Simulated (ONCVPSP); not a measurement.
# Tb: ONCV pseudisation with PBE, scalar-relativistic reference atom.

```json
{"Element": "Tb (Z = 65)", "Generator": "ONCVPSP 4.0.1", "Type": "optimised norm-conserving Vanderbilt (ONCV)", "Functional": "PBE", "Relativity": "scalar-relativistic", "Frozen core": "[Kr] 4d10", "Valence charge": "19", "Reference configuration": "4f9 5s2 5p6 6s2", "Partial waves": "5s+6s: rc 2.20 bohr, ncon 4, nbas 9, qcut 5.1 1/bohr, 2 projectors; 5p: rc 2.25 bohr, ncon 4, nbas 9, qcut 7.1 1/bohr, 1 projector; d scattering state at 0.47 Ha: rc 2.35 bohr, ncon 4, nbas 8, qcut 3.9 1/bohr, 1 projector; 4f: rc 1.20 bohr, ncon 4, nbas 9, qcut 17 1/bohr, 3 projectors, debl 1 Ha", "Local potential": "polynomial inside 0.95 bohr (lpopt 5, dvloc0 0 Ha)", "Core correction": "polynomial model core, fcfact 0.5"}
```

All-electron outer shells of the reference configuration (PBE, scalar-relativistic, ld1.x):

```csv
shell,level (eV),outermost node (bohr),outermost maximum (bohr)
5s,-47.48,0.64,1.18
5p,-24.83,0.69,1.35
6s,-3.70,1.60,3.54
4f,-3.03,–,0.56
```

**Question.** Does this generation succeed?

**Answer.** No. ONCVPSP 4.0.1 stopped with "sratom123: lschfb convergence ERROR n,l,iter= 4 3 4": the all-electron bound-state solver failed for one shell.

Run time: the ONCVPSP run behind this lasted 0.07 s of wall time on one thread (processor not recorded).
